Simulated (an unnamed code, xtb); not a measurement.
C3H11BSi: which of two isomers lies lower

We compare X, `CBC[SiH2]C`, a singlet, with Y, `CB(C)C[SiH3]`, a singlet. Both are isolated molecules in the gas phase, relaxed with B3LYP-D3(BJ)/def2-SVP; the shapes shown needn't be the lowest conformers.

X (Å):

```xyz
16

C    -0.0735    0.0721   -2.1845
C    -0.8630    1.4034    0.0854
C    -0.7760   -1.5881    1.0261
B     0.1801    1.0870   -1.0153
Si   -0.5795    0.2129    1.5477
H    -0.0643    0.6454   -3.1327
H     0.7575   -0.6487   -2.2841
H    -1.0259   -0.4783   -2.1321
H     1.2704    1.6175   -0.9510
H    -0.7610    2.4118    0.5202
H    -1.9084    1.2329   -0.2264
H     0.7847    0.4290    2.1159
H    -1.5755    0.5381    2.6136
H    -0.0145   -1.8729    0.2830
H    -1.7673   -1.7600    0.5762
H    -0.6746   -2.2603    1.8929
```

Y (Å):

```yaml
atoms:
  - { symbol: C, position_ang: [-0.1437, -0.5330, 0.9781] }
  - { symbol: C, position_ang: [1.7850, 0.5285, -0.6273] }
  - { symbol: C, position_ang: [-0.8330, 0.7894, -1.3092] }
  - { symbol: B, position_ang: [0.2606, 0.2774, -0.3127] }
  - { symbol: Si, position_ang: [-1.2860, -0.6119, -2.5037] }
  - { symbol: H, position_ang: [-1.2026, -0.4550, 1.2696] }
  - { symbol: H, position_ang: [0.4912, -0.2811, 1.8449] }
  - { symbol: H, position_ang: [0.0603, -1.6026, 0.7701] }
  - { symbol: H, position_ang: [2.0125, 0.6415, -1.6995] }
  - { symbol: H, position_ang: [2.0373, 1.4998, -0.1544] }
  - { symbol: H, position_ang: [2.4675, -0.2146, -0.1843] }
  - { symbol: H, position_ang: [-0.4916, 1.6257, -1.9432] }
  - { symbol: H, position_ang: [-1.7774, 1.0692, -0.8114] }
  - { symbol: H, position_ang: [-0.0791, -1.0783, -3.2487] }
  - { symbol: H, position_ang: [-2.3002, -0.1478, -3.4962] }
  - { symbol: H, position_ang: [-1.8531, -1.7744, -1.7586] }
```

Runs give these differences E(Y) − E(X): GFN2-xTB −14.92 kJ/mol; HF/STO-3G −0.28 kJ/mol (at GFN2-xTB geometries); r2SCAN-D4/def2-SVP −14.13 kJ/mol (at GFN2-xTB geometries).

Question: Estimate E(Y) − E(X) at the level CCSD(T)/def2-SVP + ΔMP2/def2-TZVPP.

Answer: Too close to call at this level: CCSD(T)/def2-SVP + ΔMP2/def2-TZVPP gives E(Y) − E(X) = −6.97 kJ/mol.

The same difference at several levels:

```csv
level,geometry,E(Y) − E(X) (kJ/mol),departure from the last row (kJ/mol),"job, with rough time for the two"
GFN2-xTB,GFN2-xTB,−14.92,−7.95,optimisation
HF/STO-3G,GFN2-xTB,−0.28,+6.69,"single point, 0.4 s"
r2SCAN-D4/def2-SVP,GFN2-xTB,−14.13,−7.17,"single point, 5.1 s"
B3LYP-D3(BJ)/def2-SVP,B3LYP-D3(BJ)/def2-SVP,−12.64,−5.68,"optimisation, 78 s"
HF/def2-SVP,B3LYP-D3(BJ)/def2-SVP,−12.00,−5.04,part of the CCSD(T) run
MP2/def2-SVP,B3LYP-D3(BJ)/def2-SVP,−14.34,−7.37,part of the CCSD(T) run
CCSD(T)/def2-SVP,B3LYP-D3(BJ)/def2-SVP,−15.42,−8.45,single point
CCSD(T)/def2-SVP + ΔMP2/def2-TZVPP,B3LYP-D3(BJ)/def2-SVP,−6.97,,"single point, 62 s"
```

As drawn, Y has 1 C–B, 1 Si–H in place of 1 C–Si, 1 B–H.

HF/STO-3G finds them nearly level. The largest departure from CCSD(T)/def2-SVP + ΔMP2/def2-TZVPP is that of CCSD(T)/def2-SVP, 8.45 kJ/mol. The last row adds to CCSD(T) the change of the MP2 difference between the two basis sets, here +8.45 kJ/mol.

With harmonic frequencies from B3LYP-D3(BJ)/def2-SVP (ideal gas, rigid rotor, one conformer each, 298.15 K, 1 atm): the zero-point term adds −2.34 kJ/mol; ΔH is −9.00 and ΔG −9.88 kJ/mol.

The correlated steps freeze 9 core orbitals. Programs: unnamed code, xtb 6.7.1; the last row on 2 threads of Arm Neoverse V1 on a shared host.
